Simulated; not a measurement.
`BO[SiH]([SiH3])Cl` and `C=N[SiH]([SiH3])Cl` differ in one atom or group.

PBE0-D4/def2-TZVP geometries, multiplicity 1. Each molecule was computed in one conformer, which needn't be the lowest.

| property | `BO[SiH]([SiH3])Cl` |
| --- | --- |
| LUMO energy (PBE/def2-TZVPP) / eV | -1.93 |
| HOMO energy (PBE/def2-TZVPP) / eV | -7.10 |
| HOMO–LUMO gap (PBE0/def2-TZVPP) / eV | 7.41 |
| size of the dipole moment (PBE/def2-TZVPP) / D | 1.27 |
| HOMO energy (PBE0/def2-TZVPP) / eV | -8.32 |
| HOMO–LUMO gap (PBE/def2-TZVPP) / eV | 5.17 |

**Question.** What does the change do to each property? (Estimate.)

**Answer.** The calculation gave: 
```
                                      property  `C=N[SiH]([SiH3])Cl`  shift
             LUMO energy (PBE/def2-TZVPP) / eV                 -2.39  -0.46
             HOMO energy (PBE/def2-TZVPP) / eV                 -6.16   0.94
          HOMO–LUMO gap (PBE0/def2-TZVPP) / eV                  6.24  -1.17
size of the dipole moment (PBE/def2-TZVPP) / D                  1.02  -0.25
            HOMO energy (PBE0/def2-TZVPP) / eV                 -7.55   0.77
           HOMO–LUMO gap (PBE/def2-TZVPP) / eV                  3.77  -1.40
```

With PBE0 the HOMO rises by 0.77 eV and the LUMO falls by 0.40 eV, so the gap narrows by about 1.17 eV. PBE moves the HOMO by 0.94 eV and ωB97M-V by 0.52 eV. Dipoles are sizes alone; their direction can turn.

Positive LUMOs are unbound, so they and the gaps depend on the basis.

Wall times of runs on species here (11 atoms): PBE0-D4/def2-TZVPP single point (2 runs), 3.9 to 4.2 s each; wB97M-V/def2-TZVPP single point (2 runs), 14 to 15 s each; PBE0-D4/def2-TZVP relaxation (2 runs), 38 to 59 s each. They ran on 4 threads of Arm Neoverse V1. The hosts were shared, and the program was a development build.
